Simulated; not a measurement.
`[F][SnH]([F])[O]C(F)(F)F` + H₂O → `[OH][SnH]([F])[F]` + `OC(F)(F)F`  (formal hydrolysis of the Sn–O bond)

Program: an electronic-structure code. Geometries: PBE0-D4/def2-TZVP. ΔE: electronic, gas phase. CBS: MP2 limit from def2 TZ/QZ plus the TZ coupled-cluster correction, frozen cores. This one scheme is used for every species. DFT in def2-TZVPP. def2 core potentials past Kr. For Sn outer-core shells are correlated without core-valence functions, which leaves a few kJ/mol of doubt a bond. One conformer a species, not always the lowest.

```
          level  ΔE (kcal/mol)
      r2SCAN-D4           -1.1
         r2SCAN           -1.4
 MP2/def2-TZVPP           -0.8
CCSD/def2-TZVPP           -0.7
```

(1) What does CCSD(T)/CBS give? (Estimate.)

Largest T1 diagnostic among the species: 0.015.

Answers

(1) Computed: +0.2 kcal/mol. The listed levels differ from it by -1.3, -1.6, -1.0, -0.9 kcal/mol.

The D4 term adds +1.7 kcal/mol with B3LYP and +1.0 kcal/mol with PBE0; it sums over pairs of atoms, weighted by their polarisabilities, and B3LYP, whose exchange is more repulsive, gets the larger term. In def2-TZVPP, CCSD(T) changes the Hartree–Fock value by +1.1 kcal/mol (the triples alone add +0.2 kcal/mol) and MP2 changes it by +0.7 kcal/mol.

B3LYP here is the variant with VWN-RPA as its local correlation; programs differ in this.

CCSD(T)/CBS has its own doubt, a few kJ/mol and more with outer-core shells, so smaller differences from it don't rank the levels.

Wall-clock times of runs on species here (3 to 9 atoms): PBE0-D4/def2-TZVPP single point (4 runs), 0.2 to 2.5 s each on 2 threads, plus one NVIDIA H100 GPU for one of the runs; PBE0-D4/def2-TZVP vibrational analysis (3 runs), 0.8 to 77 s each on 2 threads. The processor was AMD EPYC 7R13 (where recorded). Some hosts and some GPUs were shared, so the times are rough. The program was a development build.
